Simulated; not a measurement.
`OC(S)O[SiH3]`. Total charge 0; spin multiplicity 1.

Z-matrix (Å, degrees):
```
C
S 1 1.818
O 1 1.393 2 114.1
O 1 1.382 2 109.1 3 121.7
H 1 1.101 2 104.1 3 -118.9
H 2 1.344 1 94.5 3 -66.8
Si 3 1.661 1 124.3 2 -41.9
H 4 0.964 1 106.8 2 -164.8
H 7 1.482 3 104.0 1 -161.1
H 7 1.482 3 112.1 1 80.4
H 7 1.486 3 110.6 1 -42.7
```

Task: What are the harmonic wavenumbers in cm⁻¹ at PBE0-D4/def2-TZVP (finite differences of forces, unscaled)? (Best estimate.)

Result: The calculation gave: 55, 139, 179, 236, 277, 385, 396, 497, 657, 708, 720, 837, 931, 941, 957, 961, 1116, 1151, 1267, 1355, 1401, 2228, 2247, 2250, 2706, 2994, 3820.

Task: Is this a minimum?

Result: Yes, all 27 modes are real.

Task: Give the ideal-gas thermochemistry at 298.15 K and 1 bar (rigid rotor, harmonic oscillator; point group C1, symmetry number 1).

Result: Zero-point energy 187.9 kJ/mol; H(298) − E = 209.8 kJ/mol; entropy 355.9 J/(mol·K), of which translation 167.5, rotation 114.7, vibration 73.7; G(298) − E = 103.7 kJ/mol. Modes under 100 cm⁻¹ are hindered rotations or soft bends, so the harmonic entropy is rough.

Task: And at 400, 500, 600, 800 and 1000 K?

Result: 
```csv
T (K),H − E (kJ/mol),S (J/mol/K),G − E (kJ/mol)
400,222.6,392.7,65.5
500,237.2,425.3,24.6
600,253.5,454.9,-19.4
800,289.8,506.9,-115.7
1000,329.6,551.3,-221.7
```

Task: Rotational constants (cm⁻¹)?

Result: 0.1532, 0.07347, 0.05253.

Wall-clock times of runs on this molecule (11 atoms): PBE0-D4/def2-TZVP relaxation, 39 s; PBE0-D4/def2-TZVP vibrational analysis, 2.9 min. They ran on 4 threads of virtual AMD Turin. The hosts were shared, and the program was a development build.
